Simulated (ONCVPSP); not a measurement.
Plane-wave convergence, ONCV potential for Ge (Z = 32)

* Element: germanium
* Generator: ONCVPSP 4.0.1
* Type: optimised norm-conserving Vanderbilt (ONCV)
* Functional: PBE
* Relativity: scalar-relativistic
* Frozen core: [Ar]
* Valence charge: 14
* Reference configuration: 3d10 4s2 (charge +2)
* Partial waves: 4s: rc 1.50 bohr, ncon 5, nbas 9, qcut 5.3 1/bohr, 2 projectors, debl 2.9 Ha; p scattering state at 0.27 Ha: rc 1.25 bohr, ncon 3, nbas 8, qcut 6.6 1/bohr, 1 projector; 3d: rc 0.60 bohr, ncon 5, nbas 10, qcut 18.6 1/bohr, 2 projectors, debl 0.9 Ha
* Local potential: polynomial inside 0.55 bohr (lpopt 3, dvloc0 1 Ha)
* Core correction: none

In the d channel the program set the typed energies aside and used -1.808, 0.250 Ha.

**Question.** For each optimised wave give the share of its norm inside rc, the residual kinetic energy above qcut (Ha) and the cutoffs (Ha) for errors of 10, 1, 0.1 and 0.01 mHa per electron.

**Answer.**

```tsv
wave	norm inside rc	residual KE	10 mHa	1 mHa	0.1 mHa	0.01 mHa
4s	0.268	1.5e-03	6.1	27.3	93.4	107.1
s projector 2	0.067	1.1e-03	10.0	14.2	38.6	124.8
p projector 1	0.046	9.9e-04	3.9	21.9	144.2	not reached
3d	0.440	7.7e-03	168.1	670.9	1036.6	1128.7
d projector 2	0.035	8.0e-04	130.1	169.4	303.2	1155.3
```

The occupied waves need 671 Ha and 1037 Ha for 1 and 0.1 mHa. Note: ghosts flagged at negative energy: s at -154.1 eV, p at -91.1 eV; GHOST(+) flagged for s at 463.8 eV. A true bound ghost makes a file unfit for plane-wave use.

The ONCVPSP run behind this took 5 s on one thread (processor not recorded).
